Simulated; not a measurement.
A set of 12 reactions (redistribution), with CCSD(T)/CBS values in kJ/mol:

| reaction | ΔE |
| --- | --- |
| `[CH3][In]([F])[Cl]` + `C#[C][In]([F])[Cl]` → `[CH3][In]([F])[F]` + `C#[C][In]([Cl])[Cl]` | -1.5 |
| `[CH3][In]([F])[O][SiH3]` + `[F][Ga]([F])[SH]` → `[F][In]([SH])[O][SiH3]` + `[CH3][Ga]([F])[F]` | -13.3 |
| `[AlH2]/[CH]=[CH]/[SnH3]` + `BC(=C)O` → `B[C](=C)[SnH3]` + `O/C=[CH]\[AlH2]` | -19.1 |
| `NC[SiH2]N` + `[Br][InH][Br]` → `NC[SiH3]` + `[NH2][In]([Br])[Br]` | 39.1 |
| `B[SiH](O)OC` + `[CH3][SnH2][CH2]Cl` → `[BH2][SnH2][CH2]Cl` + `CO[SiH](C)O` | -50.5 |
| `CB(C)N[SiH3]` + `[CH3][InH2]` → `[SiH3][InH2]` + `CNB(C)C` | 70.1 |
| `COB[SiH2][SiH3]` + `OB[SiH3]` → `[SiH3]B[SiH2][SiH3]` + `COBO` | -8.4 |
| `[OH][Ga]([F])[Br]` + `O[CH2][SnH2][Cl]` → `O[CH2][Ga]([OH])[F]` + `[Cl][SnH2][Br]` | 5.2 |
| `C[SiH](Cl)[SiH2][AlH2]` + `CN1C[SiH2]1` → `C[SiH2][SiH](C)Cl` + `[AlH2][N]1C[SiH2]1` | -147.0 |
| `B[CH2][GeH2][F]` + `O[Si](F)(F)[SiH3]` → `B[Si](O)(F)F` + `[F][GeH2][CH2][SiH3]` | 33.9 |
| `[F][SnH2][AsH2]` + `BC(C)F` → `C[CH](F)[SnH2][F]` + `B[AsH2]` | 62.4 |
| `[OH][Ga]([F])[Br]` + `C[CH2][Al]([OH])[Cl]` → `[OH][Ga]([OH])[F]` + `C[CH2][Al]([Cl])[Br]` | 40.3 |

Gas-phase electronic energies from the program, PBE0-D4/def2-TZVP geometries. CCSD(T)/CBS adds triple-zeta CCSD(T) − MP2 to the extrapolated MP2 energy (def2 sets, frozen cores). This one scheme is used for every species. Double bonds are as drawn, so ΔE can hold a change between cis and trans. DFT in def2-TZVPP. B3LYP here is the variant with VWN-RPA as its local correlation; programs differ in this. def2 core potentials past Kr. For As, Br, Ga, Ge, In, Sn outer-core shells are correlated without core-valence functions, which leaves a few kJ/mol of doubt a bond. Scalar relativity is left out up to krypton. Each species was taken in one conformer, which may not be the lowest. Close contacts that the SMILES don't draw, and that count in the energies: Cl···B 2.10 Å in `[BH2][SnH2][CH2]Cl`; Al···Cl 2.52 Å in `C[SiH](Cl)[SiH2][AlH2]`.

Give the mean, mean absolute and largest difference (level minus CCSD(T)/CBS, kJ/mol) for: PBE-D4, r2SCAN-D4, PBE0-D4, ωB97X-V, PBE, B3LYP, HF/def2-TZVPP, SCS-MP2/def2-TZVPP, CCSD/def2-TZVPP, HF/def2-QZVPP, SCS-MP2/def2-QZVPP, HF/CBS(def2), MP2/CBS(def2), CCSD/CBS(def2). (An estimate is asked.)

The program gave:
```tsv
level	mean	mean absolute	largest
PBE-D4	0.6	7.9	27.9
r2SCAN-D4	0.4	5.3	-11.8
PBE0-D4	1.3	6.9	21.1
ωB97X-V	1.8	3.4	7.1
PBE	0.9	7.9	24.5
B3LYP	2.4	5.7	-11.4
HF/def2-TZVPP	4.9	11.7	45.5
SCS-MP2/def2-TZVPP	1.1	4.5	11.6
CCSD/def2-TZVPP	1.9	3.7	12.2
HF/def2-QZVPP	5.0	11.9	45.5
SCS-MP2/def2-QZVPP	0.5	3.8	-13.0
HF/CBS(def2)	5.0	11.9	45.5
MP2/CBS(def2)	-1.4	3.5	10.4
CCSD/CBS(def2)	0.6	2.0	7.5
```

The largest T1 diagnostic in the set is 0.016, for `[CH3][In]([F])[F]` (customary mark 0.02).

CCSD(T)/CBS is a level of theory with its own doubt, and the functionals carry their triple-zeta basis error, so these figures describe this set and don't rank the functionals.

Wall times of runs on species here (4 to 15 atoms): PBE-D4/def2-TZVPP single point (47 runs), 1.3 to 16 s each on 2 to 4 threads, plus one NVIDIA H100 GPU for 2 of the runs; r2SCAN-D4/def2-TZVPP single point (47 runs), 2.1 to 18 s each on 2 to 4 threads, plus one NVIDIA H100 GPU for 2 of the runs; wB97X-V/def2-TZVPP single point (47 runs), 2.1 to 32 s each on 2 to 4 threads, plus one NVIDIA H100 GPU for 2 of the runs; CCSD(T)/def2-QZVPP single point, 18 s on one NVIDIA H100 GPU, with 2 threads; PBE0-D4/def2-TZVP relaxation (47 runs), 8.5 s to 2.6 min each on 2 to 4 threads, plus one NVIDIA H100 GPU for 4 of the runs; PBE0-D4/def2-TZVP vibrational analysis (32 runs), 31 s to 7.3 min each on 2 to 4 threads, plus one NVIDIA H100 GPU for 2 of the runs. They ran on various AMD EPYC, Arm Neoverse and Intel Xeon processors (where recorded). Some hosts and some GPUs were shared with other jobs. The program was a development build.
